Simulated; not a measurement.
Sr III, 36 electrons, occupied as [Kr].

All-electron calculation, Dirac Kohn-Sham, PBE, spin-unpolarised, spherical densities, finite nucleus; Fermi nuclear charge, rms radius 4.224 fm. Program: a radial shooting solver on a logarithmic mesh with Libxc functionals.

Energy parts (eV):
total: -86508.949
kinetic: 89110.893
electron-nucleus: -208256.012
Hartree: 35487.249
exchange-correlation: -2851.078

Orbitals (lengths in bohr, moments of r in powers of bohr; <r^-3> diverges for s and p1/2; r(max) is where P^2 peaks):
| orbital | occ. | eigenvalue (eV) | r(max) | <r^-3> | <1/r> | <r^2> | small-component weight |
|---|---|---|---|---|---|---|---|
| 1s1/2 | 2 | -15944.74 | 0.02553 | - | 39.00 | 0.002067 | 1.91e-02 |
| 2s1/2 | 2 | -2170.859 | 0.1452 | - | 8.780 | 0.03501 | 3.84e-03 |
| 2p1/2 | 2 | -1976.856 | 0.1137 | - | 8.751 | 0.02669 | 3.83e-03 |
| 2p3/2 | 4 | -1908.447 | 0.1171 | 1712 | 8.411 | 0.02810 | 3.73e-03 |
| 3s1/2 | 2 | -347.6641 | 0.4360 | - | 2.935 | 0.2778 | 9.68e-04 |
| 3p1/2 | 2 | -277.2096 | 0.4249 | - | 2.825 | 0.2820 | 9.15e-04 |
| 3p3/2 | 4 | -266.7209 | 0.4338 | 265.4 | 2.743 | 0.2940 | 8.87e-04 |
| 3d3/2 | 4 | -143.0903 | 0.3751 | 36.24 | 2.521 | 0.3001 | 7.71e-04 |
| 3d5/2 | 6 | -141.2596 | 0.3778 | 34.85 | 2.500 | 0.3044 | 7.63e-04 |
| 4s1/2 | 2 | -54.7052 | 1.191 | - | 0.9953 | 2.076 | 1.83e-04 |
| 4p1/2 | 2 | -37.3110 | 1.307 | - | 0.8704 | 2.679 | 1.45e-04 |
| 4p3/2 | 4 | -36.1285 | 1.333 | 30.02 | 0.8498 | 2.790 | 1.40e-04 |

The highest occupied level is 4p3/2 at -36.129 eV. Summed over all electrons, <r^2> = 26.23 bohr^2, which gives a Langevin (diamagnetic) susceptibility term of -20.8 x 10^-6 cm^3/mol. For comparison, the ionisation energy in NIST's Atomic Spectra Database is 42.884 eV (measured). In exact Kohn-Sham theory the highest level is minus the ionisation energy, but local and semilocal functionals leave it too shallow, through self-interaction and a potential that decays too fast; potentials with the right tail come closer. The electron density at the nucleus is 6.098e+04 e/bohr^3.

Cost: the calculation behind this needed 0.09 s (wall time) on one thread (processor not recorded).
